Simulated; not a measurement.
Question: Species: Po9+. Configuration: [Kr] 4d10 4f14 5s1 5p6 5d8 (not the ground configuration). All-electron calculation, scalar-relativistic Kohn-Sham, LDA (Slater exchange, Perdew-Wang correlation), spin-polarised, spherical densities, finite nucleus; open shells are filled with parallel spins first (spin-orbit coupling, left out, can overturn this in heavy ions); Fermi nuclear charge, rms radius 5.5628 fm. Program: a radial shooting solver on a logarithmic mesh with Libxc functionals. Some entries of the table are withheld. Estimate them.

| orbital | occ. | eigenvalue (eV) | <r> (bohr) |
|---|---|---|---|
| 1s up | 1 | -93284.89 | 0.01555 |
| 1s down | 1 | -93284.57 | 0.01555 |
| 2s up | 1 | -16957.92 | 0.06543 |
| 2s down | 1 | -16957.44 | 0.06543 |
| 2p up | 3 | -14499.11 | 0.05969 |
| 2p down | 3 | -14498.69 | 0.05969 |
| 3s up | 1 | -4223.872 | 0.1689 |
| 3s down | 1 | -4223.530 | 0.1689 |
| 3p up | 3 | -3523.500 | 0.1711 |
| 3p down | 3 | -3523.148 | 0.1711 |
| 3d up | 5 | -2828.103 | 0.1551 |
| 3d down | 5 | -2827.691 | 0.1551 |
| 4s up | 1 | -1090.555 | 0.3702 |
| 4s down | 1 | -1089.950 | 0.3702 |
| 4p up | 3 | -860.7887 | 0.3954 |
| 4p down | 3 | -860.1421 | 0.3952 |
| 4d up | 5 | -600.9625 | 0.4139 |
| 4d down | 5 | -600.2058 | 0.4136 |
| 4f up | 7 | -315.4280 | 0.4267 |
| 4f down | 7 | -314.5532 | 0.4258 |
| 5s up | 1 | -309.2749 | (1) |
| 5s down | 0 | -306.6212 | (2) |
| 5p up | 3 | (3) | 0.8908 |
| 5p down | 3 | (4) | 0.8914 |
| 5d up | 5 | -162.5432 | (5) |
| 5d down | 3 | -160.0306 | (6) |

Answer: 
(1) 5s up <r> (bohr): 0.7954
(2) 5s down <r> (bohr): 0.7949
(3) 5p up eigenvalue (eV): -241.1679
(4) 5p down eigenvalue (eV): -238.4510
(5) 5d up <r> (bohr): 1.057
(6) 5d down <r> (bohr): 1.061

The run behind this took 0.33 s of wall time on one thread (processor not recorded).
